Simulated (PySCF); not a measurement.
PySCF input (M06-2X/def2-TZVPD):

```python
from pyscf import gto, scf, dft

mol = gto.M(
    atom='''
    I    -0.00000000   -0.00000000   -1.30342046
    I     0.00000000    0.00000000    1.30342046
    ''',
    basis='def2-tzvpd',
    ecp='def2-tzvp',
    charge=1,
    spin=1,
    symmetry='D2h',
    verbose=4,
)

mf = dft.UKS(mol, xc='m062x').density_fit(auxbasis='def2-universal-jkfit')
mf.grids.level = 4
mf.conv_tol = 1e-9
mf.max_cycle = 100
mf.max_memory = 1500
mf.kernel()
if not mf.converged:
    mf = mf.newton()
    mf.kernel(mf.make_rdm1())
mf.analyze()
```

Output:

```
PySCF version 2.14.0

[INPUT] verbose = 4
[INPUT] num. atoms = 2
[INPUT] num. electrons = 49
[INPUT] charge = 1
[INPUT] spin (= nelec alpha-beta = 2S) = 1
[INPUT] symmetry D2h subgroup None
[INPUT] Mole.unit = angstrom
[INPUT] Symbol           X                Y                Z      unit          X                Y                Z       unit  Magmom
[INPUT]  1 I      0.000000000000   0.000000000000  -1.303420460000 AA    0.000000000000   0.000000000000  -2.463107694555 Bohr   0.0
[INPUT]  2 I      0.000000000000   0.000000000000   1.303420460000 AA    0.000000000000   0.000000000000   2.463107694555 Bohr   0.0

nuclear repulsion = 126.872243828749
point group symmetry = Dooh, use subgroup D2h
symmetry origin: [0. 0. 0.]
symmetry axis x: [1. 0. 0.]
symmetry axis y: [0. 1. 0.]
symmetry axis z: [0. 0. 1.]
num. orbitals of irrep Ag = 25
num. orbitals of irrep B1g = 6
num. orbitals of irrep B2g = 14
num. orbitals of irrep B3g = 14
num. orbitals of irrep Au = 6
num. orbitals of irrep B1u = 25
num. orbitals of irrep B2u = 14
num. orbitals of irrep B3u = 14
number of shells = 38
number of NR pGTOs = 208
number of NR cGTOs = 118
basis = def2-tzvpd
ecp = def2-tzvp

******** <class 'pyscf.df.df_jk.DFSymAdaptedUKS'> ********
method = DFSymAdaptedUKS
initial guess = minao
damping factor = 0
level_shift factor = 0
DIIS = <class 'pyscf.scf.diis.CDIIS'>
diis_start_cycle = 1
diis_space = 8
diis_damp = 0
SCF conv_tol = 1e-09
SCF conv_tol_grad = None
SCF max_cycles = 100
direct_scf = False
number electrons alpha = 25  beta = 24
XC library pyscf.dft.libxc version 7.1.2
    S. Lehtola, C. Steigemann, M. J. T. Oliveira, and M. A. L. Marques,  SoftwareX 7, 1–5 (2018)
XC functionals = m062x
    Y. Zhao and D. G. Truhlar,  Theor. Chem. Acc. 120, 215 (2008)
    Y. Zhao and D. G. Truhlar,  Theor. Chem. Acc. 120, 215 (2008)
radial grids:
    Treutler-Ahlrichs [JCP 102, 346 (1995); DOI:10.1063/1.469408] (M4) radial grids

becke partition: Becke, JCP 88, 2547 (1988); DOI:10.1063/1.454033
pruning grids: <function nwchem_prune>
grids dens level: 4
symmetrized grids: D2h
atomic radii adjust function: <function treutler_atomic_radii_adjust>
[...]
beta  HOMO (B2g) = -0.535224043678439  LUMO (B3g) = -0.390926425761672
  HOMO = -0.535224043678  LUMO = -0.390926425762  gap/eV = 3.92654
Extra cycle  E= -594.922952556246  delta_E= 3.41e-13  |g|= 8.34e-07  |ddm|= 2.85e-06
converged SCF energy = -594.922952556246  <S^2> = 0.75915448  2S+1 = 2.0091336
**** SCF Summaries ****
Total Energy =                        -594.922952556246287
Nuclear Repulsion Energy =             126.872243828748864
One-electron Energy =                -1275.869852766830718
Two-electron Energy =                  554.074656381835553
Two-electron Coulomb Energy =          598.075878687602085
DFT Exchange-Correlation Energy =      -44.001222305766518
HOMO-LUMO gap [eV] =                     3.926538182899602
Wave-function symmetry = B3g
alpha occupancy for each irrep:     Ag  B1g  B2g  B3g   Au  B1u  B2u  B3u
                                     6    1    3    3    1    5    3    3
beta  occupancy for each irrep:     Ag  B1g  B2g  B3g   Au  B1u  B2u  B3u
                                     6    1    3    2    1    5    3    3
**** MO energy ****
alpha MO #1 (Ag #1), energy= -7.39214468662395 occ= 1
alpha MO #2 (B1u #1), energy= -7.39212230898789 occ= 1
alpha MO #3 (Ag #2), energy= -5.38501238007681 occ= 1
alpha MO #4 (B1u #2), energy= -5.38475785825282 occ= 1
alpha MO #5 (B2u #1), energy= -5.38159935371621 occ= 1
alpha MO #6 (B3g #1), energy= -5.38157424467333 occ= 1
alpha MO #7 (B3u #1), energy= -5.36928327070329 occ= 1
alpha MO #8 (B2g #1), energy= -5.36925778118396 occ= 1
alpha MO #9 (Ag #3), energy= -2.35859563224693 occ= 1
alpha MO #10 (B2u #2), energy= -2.35588349563982 occ= 1
alpha MO #11 (B3g #2), energy= -2.35403625921987 occ= 1
alpha MO #12 (B1u #3), energy= -2.35399408004511 occ= 1
alpha MO #13 (B3u #2), energy= -2.345415631675 occ= 1
alpha MO #14 (B2g #2), energy= -2.34359110497799 occ= 1
alpha MO #15 (B1g #1), energy= -2.34196991208005 occ= 1
alpha MO #16 (Au #1), energy= -2.34182506436121 occ= 1
alpha MO #17 (Ag #4), energy= -2.33974737269537 occ= 1
alpha MO #18 (B1u #4), energy= -2.33869894146974 occ= 1
alpha MO #19 (Ag #5), energy= -1.10678759178619 occ= 1
alpha MO #20 (B1u #5), energy= -1.00191342792831 occ= 1
alpha MO #21 (Ag #6), energy= -0.668685172018285 occ= 1
alpha MO #22 (B2u #3), energy= -0.640248485787949 occ= 1
alpha MO #23 (B3u #3), energy= -0.620131098437777 occ= 1
alpha MO #24 (B3g #3), energy= -0.566764589357985 occ= 1
alpha MO #25 (B2g #3), energy= -0.544435201253134 occ= 1
alpha MO #26 (B1u #6), energy= -0.322438694044709 occ= 0
alpha MO #27 (Ag #7), energy= -0.138968500796852 occ= 0
alpha MO #28 (B1u #7), energy= -0.104681587747039 occ= 0
alpha MO #29 (B2u #4), energy= -0.103842084243859 occ= 0
alpha MO #30 (B3u #4), energy= -0.100338730159384 occ= 0
alpha MO #31 (Ag #8), energy= -0.0946618042465685 occ= 0
alpha MO #32 (B1g #2), energy= -0.091769719597711 occ= 0
alpha MO #33 (Ag #9), energy= -0.0909290842989205 occ= 0
alpha MO #34 (B2u #5), energy= -0.0849927964324664 occ= 0
alpha MO #35 (B3u #5), energy= -0.0761327638010973 occ= 0
alpha MO #36 (B3g #4), energy= -0.0747808369152247 occ= 0
alpha MO #37 (B2g #4), energy= -0.0720194106998386 occ= 0
alpha MO #38 (B1u #8), energy= -0.0204645656058054 occ= 0
alpha MO #39 (Au #2), energy= -0.0191358642902038 occ= 0
alpha MO #40 (B1u #9), energy= -0.0137875331490783 occ= 0
alpha MO #41 (Ag #10), energy= 0.00932555367412924 occ= 0
alpha MO #42 (B1u #10), energy= 0.0145280550480056 occ= 0
alpha MO #43 (B3g #5), energy= 0.0390750108256501 occ= 0
alpha MO #44 (B2g #5), energy= 0.0415712808995625 occ= 0
alpha MO #45 (B2u #6), energy= 0.0826633318881802 occ= 0
alpha MO #46 (B3u #6), energy= 0.0892916049514003 occ= 0
alpha MO #47 (Ag #11), energy= 0.102296196667797 occ= 0
alpha MO #48 (B2u #7), energy= 0.119983378252646 occ= 0
alpha MO #49 (B3u #7), energy= 0.125999528645637 occ= 0
alpha MO #50 (Ag #12), energy= 0.149698574280357 occ= 0
alpha MO #51 (B1g #3), energy= 0.150475612829631 occ= 0
alpha MO #52 (B3g #6), energy= 0.159698815200596 occ= 0
alpha MO #53 (B2g #6), energy= 0.164458875807676 occ= 0
alpha MO #54 (Ag #13), energy= 0.195757896550454 occ= 0
alpha MO #55 (B1u #11), energy= 0.200941557980242 occ= 0
alpha MO #56 (Au #3), energy= 0.201659612705138 occ= 0
alpha MO #57 (B3g #7), energy= 0.261298851818609 occ= 0
alpha MO #58 (B1u #12), energy= 0.263615252842357 occ= 0
alpha MO #59 (B2g #7), energy= 0.272216698195924 occ= 0
alpha MO #60 (B1u #13), energy= 0.291892961078485 occ= 0
alpha MO #61 (Ag #14), energy= 0.378121435299643 occ= 0
alpha MO #62 (B1u #14), energy= 0.563085142968158 occ= 0
alpha MO #63 (B2u #8), energy= 0.565357066147176 occ= 0
alpha MO #64 (B3u #8), energy= 0.582159967837849 occ= 0
alpha MO #65 (Ag #15), energy= 0.600639746860215 occ= 0
alpha MO #66 (B1g #4), energy= 0.602779750680662 occ= 0
alpha MO #67 (Ag #16), energy= 0.649411449899941 occ= 0
alpha MO #68 (B2u #9), energy= 0.657791058705548 occ= 0
alpha MO #69 (B3u #9), energy= 0.657963279535259 occ= 0
alpha MO #70 (B3g #8), energy= 0.671201477073154 occ= 0
alpha MO #71 (B2g #8), energy= 0.671333540078198 occ= 0
alpha MO #72 (Au #4), energy= 0.710299024041285 occ= 0
alpha MO #73 (B1u #15), energy= 0.710345767681578 occ= 0
alpha MO #74 (B3g #9), energy= 0.829212441710729 occ= 0
alpha MO #75 (B2g #9), energy= 0.844070211013642 occ= 0
alpha MO #76 (B1u #16), energy= 0.961884948373057 occ= 0
alpha MO #77 (B2u #10), energy= 0.987570844524732 occ= 0
alpha MO #78 (B3u #10), energy= 1.01002588546081 occ= 0
alpha MO #79 (Ag #17), energy= 1.0753045880159 occ= 0
alpha MO #80 (B3g #10), energy= 1.07958647199564 occ= 0
alpha MO #81 (B2g #10), energy= 1.10314416106024 occ= 0
alpha MO #82 (B1u #17), energy= 1.27468910349279 occ= 0
alpha MO #83 (Ag #18), energy= 1.2753375768484 occ= 0
alpha MO #84 (B1g #5), energy= 1.27535889290538 occ= 0
alpha MO #85 (Au #5), energy= 1.31675318508228 occ= 0
alpha MO #86 (B1u #18), energy= 1.31859046497975 occ= 0
alpha MO #87 (B2u #11), energy= 1.32641350108757 occ= 0
alpha MO #88 (B3u #11), energy= 1.34293195276187 occ= 0
alpha MO #89 (B3g #11), energy= 1.35215791496095 occ= 0
alpha MO #90 (B2g #11), energy= 1.36782956271728 occ= 0
alpha MO #91 (Ag #19), energy= 1.47226191433785 occ= 0
alpha MO #92 (B1u #19), energy= 1.51973786480801 occ= 0
alpha MO #93 (B2u #12), energy= 2.80047665124305 occ= 0
alpha MO #94 (B3u #12), energy= 2.81108965565594 occ= 0
alpha MO #95 (Ag #20), energy= 2.83334296439634 occ= 0
alpha MO #96 (B1g #6), energy= 2.83429246853721 occ= 0
alpha MO #97 (B2u #13), energy= 2.87298446527381 occ= 0
alpha MO #98 (B3u #13), energy= 2.87302758628825 occ= 0
alpha MO #99 (B3g #12), energy= 2.88113723334509 occ= 0
alpha MO #100 (B2g #12), energy= 2.88117086433183 occ= 0
alpha MO #101 (Ag #21), energy= 2.88536413604887 occ= 0
alpha MO #102 (B1u #20), energy= 2.90536683791451 occ= 0
```
